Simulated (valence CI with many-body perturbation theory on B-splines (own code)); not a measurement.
Values are calculated unless marked as measured or tabulated.
# Run record, Ra³⁷⁺

Level of theory: configuration interaction combined with many-body perturbation theory (CI+MBPT): five valence electrons over a frozen Dirac-Fock core [Kr] 4d10, radial functions for each j: 5 s, 5 p, 5 d, 5 f, 2 g, with the one-electron correlation potential Σ1 (screened to all orders), the two-electron term Σ2, the three-electron term Σ3, Breit, model QED; selected single and double excitations, second order for the rest (own B-spline code, finite nucleus).

Command, and the settings that its task file holds:

```sh
python run_cv.py task.json out
```

```
atom Ra  Z=88  mass_number=226  rms_radius_fm=5.7211
core [Kr] 4d10
valence 4f5
avg = 1
basis = S
breit = 1
cap = 10000
capref = 1200
cscale = 1
de = 0.0
dress = 0
eps = 2e-08
h = 0.27
hh = 1
l2 = 3
lcore = 6
maxit = 1
n2 = 5
natural = 1
nlev = 21
nno = [2, 2, 3, 3, 2]
nroot = 26
nsp = [3, 3, 2, 2, 0]
pt2 = 1
qed = 1
rpa = 1
s1 = 1
s2 = 1
s3 = 1
screen = 1
tol = 2e-05
whole = 1
```

It took 2.9 min on 1 thread of Arm Neoverse N1 (shared host).

Log. The first blocks belong to the next ion, which gives the ionisation energy. Fields: 2J, parity (1 odd), roots, reference size, generating configurations, candidates as configurations/state functions, variational space P, stored matrix elements, Davidson steps; e2 is the range of second-order energies in hartree. The first line gives the box (bohr), its intervals, the orbitals and the steps of their self-consistent field. Window is the range of levels sought, series limit the energy at which the first omitted orbital would enter, core excitation an estimate of the first excitation out of the core, left out the lowest levels not solved, and shifts from estimates the range by which levels moved from their first estimate, all in cm⁻¹.

```
rmax 3.9 intervals 58 orbitals 39 references ['4f5', '4f4 5s', '4f4 5p', '4f4 5d', '4f3 5s2'] scf 5 t 2.3
2J=8 par=0 roots 2 ref 59 generators 4 cand 1147/11993 P 109/991 nnz 0 it 0
2J=8 par=0 roots 2 ref 59 generators 6 cand 1773/21733 P 533/4999 nnz 6.4e+06 it 1
   second order: generators 11 cand 3023/40473 e2 -0.00017 -0.00005
2J=4 par=0 roots 2 ref 52 generators 4 cand 1147/9972 P 127/1000 nnz 0 it 0
2J=4 par=0 roots 2 ref 52 generators 6 cand 1755/18061 P 586/4985 nnz 6.4e+06 it 1
   second order: generators 11 cand 3598/41128 e2 -0.00011 -0.00004
2J=10 par=0 roots 2 ref 48 generators 3 cand 1127/10811 P 84/990 nnz 0 it 0
2J=10 par=0 roots 2 ref 48 generators 5 cand 1777/19439 P 454/4992 nnz 7.5e+06 it 1
   second order: generators 9 cand 2745/34555 e2 -0.00019 -0.00010
reference levels 1017, estimated 51, window 168857 1/cm; series limit 6260052, core excitation 2302619
2J=5 par=1 roots 5 ref 114 generators 5 cand 1432/32518 P 184/3616 nnz 3.6e+06 it 1
2J=5 par=1 roots 5 ref 114 generators 6 cand 1356/31493 P 493/9941 nnz 2.3e+07 it 1
   second order: generators 11 cand 5134/242541 e2 -0.00121 -0.00023
2J=7 par=1 roots 5 ref 125 generators 4 cand 1446/36898 P 113/3607 nnz 3.9e+06 it 1
2J=7 par=1 roots 5 ref 125 generators 5 cand 1416/35891 P 333/9894 nnz 2.5e+07 it 1
   second order: generators 7 cand 3970/221891 e2 -0.00161 -0.00065
2J=3 par=1 roots 4 ref 88 generators 4 cand 1412/23839 P 192/3584 nnz 3.5e+06 it 1
2J=3 par=1 roots 4 ref 88 generators 5 cand 1347/22828 P 554/10000 nnz 2.5e+07 it 1
   second order: generators 8 cand 3759/136540 e2 -0.00057 -0.00023
2J=1 par=1 roots 2 ref 47 generators 4 cand 1245/11627 P 371/3548 nnz 3.1e+06 it 1
2J=1 par=1 roots 2 ref 47 generators 4 cand 1147/10619 P 986/9992 nnz 2.2e+07 it 1
   second order: generators 7 cand 3306/67612 e2 -0.00004 -0.00002
2J=9 par=1 roots 4 ref 121 generators 4 cand 1457/36980 P 115/3542 nnz 3.7e+06 it 1
2J=9 par=1 roots 4 ref 121 generators 5 cand 1424/36007 P 356/9969 nnz 2.5e+07 it 1
   second order: generators 6 cand 2607/111434 e2 -0.00137 -0.00073
2J=15 par=1 roots 3 ref 59 generators 4 cand 1326/20678 P 197/3559 nnz 3.6e+06 it 1
2J=15 par=1 roots 3 ref 59 generators 5 cand 1238/19662 P 597/9989 nnz 2.4e+07 it 1
   second order: generators 7 cand 3612/162673 e2 -0.00043 -0.00022
2J=11 par=1 roots 4 ref 106 generators 5 cand 1438/33428 P 119/3642 nnz 3.8e+06 it 1
2J=11 par=1 roots 4 ref 106 generators 5 cand 1405/32390 P 361/9989 nnz 2.5e+07 it 1
   second order: generators 7 cand 3937/222569 e2 -0.00123 -0.00069
2J=13 par=1 roots 3 ref 81 generators 4 cand 1400/27523 P 144/3608 nnz 3.8e+06 it 1
2J=13 par=1 roots 3 ref 81 generators 4 cand 1344/26496 P 501/10000 nnz 2.4e+07 it 1
   second order: generators 6 cand 3761/197385 e2 -0.00081 -0.00053
2J=17 par=1 roots 2 ref 36 generators 3 cand 1188/13906 P 230/3549 nnz 3.6e+06 it 1
2J=17 par=1 roots 2 ref 36 generators 3 cand 1114/12893 P 704/9955 nnz 2.6e+07 it 1
   second order: generators 4 cand 2712/108514 e2 -0.00008 -0.00006
left out: unestimated 244483, estimated 187091, shifts from estimates -685 to 1041
operators 6.6
```

The Davidson iterations stopped at their limit. The settings are bad on purpose, so the numbers may not be properties of the ion.

No measured spectrum was set against this ion. As an estimate, large intervals hold to a few tenths of a per cent, small ones and those within an open d or f shell to about a per cent. Among the levels kept, up to 300 cm⁻¹ of a level comes from second order outside the variational space, and about a tenth of that is noise between levels of different J, which matters for small intervals. Only levels of the ground parity were solved; by the run's estimate the other parity begins above the list, which can be wrong where configurations are misplaced.

```yaml
Valence_energy: -318.3047 hartree
Ionisation_energy: "1592.1 eV (NIST: 1610 ± 80 eV (theoretical))"
Reference_configurations_for_the_orbitals: 4f5, 4f4 5s, 4f4 5p, 4f4 5d, 4f3 5s2
Radial_orbitals: 39
Box_radius: 3.93 bohr
Largest_variational_space: 10000
Lowest_levels: (4f5/2^5) J=5/2 0.000, (4f5/2^4 4f7/2) J=7/2 [a] 6.851, (4f5/2^4 4f7/2) J=5/2 8.317, (4f5/2^4 4f7/2) J=3/2 [a] 8.951, (4f5/2^4 4f7/2) J=1/2 9.963, (4f5/2^4 4f7/2) J=9/2 [a] 10.743, (4f5/2^4 4f7/2) J=15/2 11.840, (4f5/2^4 4f7/2) J=11/2 [a] 12.519, (4f5/2^4 4f7/2) J=7/2 [b] 12.983, (4f5/2^4 4f7/2) J=13/2 13.309, (4f5/2^4 4f7/2) J=9/2 [b] 15.414, (4f5/2^3 4f7/2^2) J=5/2 [a] 17.030, (4f5/2^4 4f7/2) J=11/2 [b] 17.742, (4f5/2^3 4f7/2^2) J=9/2 18.452 eV
```

Levels are named by their leading jj configuration (3d3/2^4 stands for four electrons in 3d with j = 3/2), which in mixed levels can hold well under half, so a name can repeat and another be missing. Letters in brackets count levels of one name in rising energy.
